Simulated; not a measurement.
Reactions of AlH₅O₂Si (`O[SiH](O)[AlH2]`).

Computed with an electronic-structure code on PBE0-D4/def2-TZVP structures; ΔE is electronic, products minus reactants. CCSD(T)/CBS adds triple-zeta CCSD(T) − MP2 to the extrapolated MP2 energy (def2 sets, frozen cores). This one scheme is used for every species. Functionals use def2-TZVPP. For Ge outer-core shells are correlated without core-valence functions, which leaves a few kJ/mol of doubt a bond. Scalar relativity is left out up to krypton. Each species was taken in one conformer, which may not be the lowest. Close contacts that the SMILES don't draw, and that count in the energies: Al···F 2.07 Å in `CC(F)[BH][AlH2]`; S···Al 2.49 Å in `O[SiH]([AlH2])S`.

```tsv
reaction	ωB97M-V (kJ/mol)	CCSD/CBS(def2) (kJ/mol)	CCSD(T)/CBS(def2) (kJ/mol)
`O[SiH](O)[AlH2]` + `CBC(C)F` → `CC(F)[BH][AlH2]` + `C[SiH](O)O`	-26	-19	-21
`O[SiH](O)[AlH2]` + `N=CO` → `N=C[O][AlH2]` + `O[SiH2]O`	-151	-151	-149
`O[SiH](O)[AlH2]` + `C=C(F)CF` → `C=C(F)[SiH](O)O` + `F[CH2][AlH2]`	-28	-21	-21
`O[SiH](O)[AlH2]` + `BS` → `B[S][AlH2]` + `O[SiH2]O`	-133	-133	-132
`O[SiH](O)[AlH2]` → `[OH][AlH][SiH2]O`	-41	-43	-43
`O[SiH](O)[AlH2]` + H–F → `O[SiH](F)[AlH2]` + H₂O	-54	-55	-53
`O[SiH](O)[AlH2]` + fluoromethane → `O[SiH]([AlH2])CF` + H₂O	119	120	118
`O[SiH](O)[AlH2]` + `SC1C[SiH2]1` → `O[SiH]([AlH2])S` + `OC1C[SiH2]1`	59	75	70
`O[SiH](O)[AlH2]` + `N=C(N)O` → `N/C(O)=[N]\[AlH2]` + `O[SiH2]O`	-143	-139	-137
`O[SiH](O)[AlH2]` + `O[SiH2][O][GeH3]` → `O[SiH](O)[O][GeH3]` + `O[SiH2][AlH2]`	-25	-26	-25
```

Largest T1 diagnostic: 0.015, for `BS`.

Wall times of runs on species here (2 to 13 atoms): PBE0-D4/def2-TZVPP single point (26 runs), 0.15 to 6 s each; PBE0-D4/def2-TZVP vibrational analysis (22 runs), 0.8 s to 3.3 min each. They ran on 2 to 4 threads of various AMD EPYC, Arm Neoverse and Intel Xeon processors (where recorded). Some hosts were shared with other jobs. The program was a development build.
